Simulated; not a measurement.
Mo0.25-, 42.25 electrons, occupied as [Kr] 4d(up 2.5, down 2.5) 5s(up 1, down 0.25) (fractional occupations, a model configuration).

Calculated with a radial shooting solver on a logarithmic mesh with Libxc functionals: scalar-relativistic Kohn-Sham, SCAN, spin-polarised, spherical densities, finite nucleus; meta-GGA in the generalised Kohn-Sham scheme; Fermi nuclear charge, rms radius 4.4091 fm.

Energy parts (eV):
part                       energy
total                 -110192.239
kinetic                113618.601
electron-nucleus      -265604.471
Hartree                 45174.916
exchange-correlation    -3381.285

Orbitals (lengths in bohr, moments of r in powers of bohr; <r^-3> diverges for s and p1/2; r(90%) holds 90 % of the orbital's charge):
| orbital | occ. | eigenvalue (eV) | r(90%) | <r^-3> | <r^4> | <r> |
|---|---|---|---|---|---|---|
| 1s up | 1 | -19864.44 | 0.0630 | - | 7.223e-06 | 0.03517 |
| 1s down | 1 | -19864.42 | 0.0630 | - | 7.223e-06 | 0.03517 |
| 2s down | 1 | -2817.748 | 0.237 | - | 0.001334 | 0.1536 |
| 2s up | 1 | -2817.742 | 0.237 | - | 0.001334 | 0.1536 |
| 2p up | 3 | -2515.722 | 0.218 | 2552 | 0.0009592 | 0.1340 |
| 2p down | 3 | -2515.721 | 0.218 | 2552 | 0.0009592 | 0.1340 |
| 3s up | 1 | -484.0614 | 0.632 | - | 0.06804 | 0.4278 |
| 3s down | 1 | -484.0521 | 0.632 | - | 0.06803 | 0.4277 |
| 3p up | 3 | -384.0573 | 0.649 | 425.8 | 0.07552 | 0.4299 |
| 3p down | 3 | -384.0460 | 0.649 | 425.8 | 0.07550 | 0.4299 |
| 3d up | 5 | -222.2326 | 0.663 | 56.31 | 0.08359 | 0.4152 |
| 3d down | 5 | -222.2245 | 0.663 | 56.31 | 0.08357 | 0.4152 |
| 4s down | 1 | -64.9254 | 1.62 | - | 2.967 | 1.111 |
| 4s up | 1 | -64.8859 | 1.62 | - | 2.979 | 1.110 |
| 4p down | 3 | -38.2521 | 1.84 | 59.36 | 4.956 | 1.238 |
| 4p up | 3 | -38.2114 | 1.84 | 59.37 | 5.069 | 1.240 |
| 5s up | 1 | -3.2414 | 5.49 | - | 388.3 | 3.628 |
| 4d up | 2.5 | -2.3757 | 3.49 | 3.442 | 75.73 | 2.060 |
| 5s down | 0.25 | -2.2678 | 5.79 | - | 491.3 | 3.777 |
| 4d down | 2.5 | -2.0875 | 3.35 | 3.621 | 67.93 | 1.998 |

The highest occupied level is 4d down at -2.087 eV. The density falls to 0.001 e/bohr^3 at r = 4.87 bohr. The electron density at the nucleus is 9.262e+04 e/bohr^3 (large components only).

Time and hardware: the run behind this took 0.28 s of wall time on one thread (processor not recorded).
